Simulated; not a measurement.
Input:

Input:
```yaml
crystal:
  periodic: [false, false, false]
  atoms:
    - {symbol: Be, position_ang: [0.00000000, 0.00000000, 0.00000000]}
    - {symbol: H, position_ang: [0.00000000, 0.00000000, 1.33008694]}
    - {symbol: H, position_ang: [-0.00000000, -0.00000000, -1.33008694]}
basis:
  gaussian:
    orbitals: STO-3G
magnetization: {spin_polarized: false}
correlation: {method: ccsd_t, electrons: outside_noble_gas}
```

### Question
Which total energy does the run end on?

### Answer
-15.59459 Eh (CCSD(T)/STO-3G). The basis has 7 functions.
